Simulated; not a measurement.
`CO[SiH](Cl)Cl`. Total charge 0; spin multiplicity 1. The structure was optimised at the PBE0-D4/def2-TZVP level. It is one conformer, not always the lowest.

```xyz
9

C    -0.566    0.005   -1.284
O    -0.722   -0.371    0.071
Si    0.330   -0.118    1.268
Cl    2.119   -1.019    0.864
Cl    0.692    1.880    1.507
H     0.320   -0.465   -1.720
H    -1.450   -0.331   -1.825
H    -0.480    1.091   -1.379
H    -0.243   -0.673    2.499
```

(1) What is the dipole moment at B3LYP/def2-TZVPP? (An estimate is asked.)

(2) And with PBE, r2SCAN, ωB97M-V? (Best estimate.)

(3) Give the Mulliken charges with B3LYP, PBE, ωB97M-V in def2-TZVPP. (Estimate.)

## Answers

(1) Computed: 1.38 D, with components (-0.74, -0.11, -1.16) D in this frame, pointing from negative to positive charge.

(2) The program gave: PBE 1.37 D, r2SCAN 1.41 D, ωB97M-V 1.39 D.

(3) The calculation gave: 
| atom | B3LYP | PBE | ωB97M-V |
| --- | --- | --- | --- |
| C1 | -0.13 | -0.14 | -0.18 |
| O2 | -0.35 | -0.28 | -0.35 |
| Si3 | 0.66 | 0.56 | 0.55 |
| Cl4 | -0.23 | -0.20 | -0.20 |
| Cl5 | -0.23 | -0.20 | -0.20 |
| H6 | 0.11 | 0.10 | 0.12 |
| H7 | 0.12 | 0.11 | 0.13 |
| H8 | 0.11 | 0.10 | 0.12 |
| H9 | -0.05 | -0.05 | -0.01 |

B3LYP here is the variant with VWN-RPA as its local correlation; programs differ in this.

Wall times of runs on this molecule (9 atoms): PBE0-D4/def2-TZVPP single point, 3.3 s; B97M-V/def2-TZVPP single point, 10 s; wB97M-V/def2-TZVPP single point, 12 s; PBE0-D4/def2-TZVP relaxation, 27 s; PBE0-D4/def2-TZVP vibrational analysis, 2.3 min. They ran on 4 threads of Arm Neoverse V1. The hosts were shared, so the times are rough. The program was a development build.
